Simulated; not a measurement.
Results of a calculation; reference values are marked as such.
Isoelectronic series with 9 electrons, all held in the configuration [He] 2s2 2p5, which need not be the ground one along the series. Level of theory: scalar-relativistic Kohn-Sham, PBE, spin-unpolarised, spherical densities, finite nucleus; Fermi nuclear charge, rms radius of each element as measured or else 0.836 A^(1/3) + 0.57 fm (a radial shooting solver on a logarithmic mesh with Libxc functionals). Total energies (hartree) and mean radii <r> (bohr):

| ion | E (hartree) | 2p | 2s | 1s |
|---|---|---|---|---|
| Ta64+ | -10157.5454 | 0.06874 | 0.07735 | 0.01864 |
| Tl72+ | -12803.2203 | 0.06082 | 0.06747 | 0.01630 |
| Ac80+ | -15860.6334 | 0.05433 | 0.05917 | 0.01431 |
| Bk88+ | -19393.1046 | 0.04888 | 0.05201 | 0.01258 |
| Db96+ | -23489.5319 | 0.04423 | 0.04568 | 0.01104 |

Cost: 5 timed runs behind this took 0.04 to 2.7 s of wall time each (median 0.05 s), on one thread of Arm Neoverse V2. The hosts were shared with other jobs, which can slow a run.
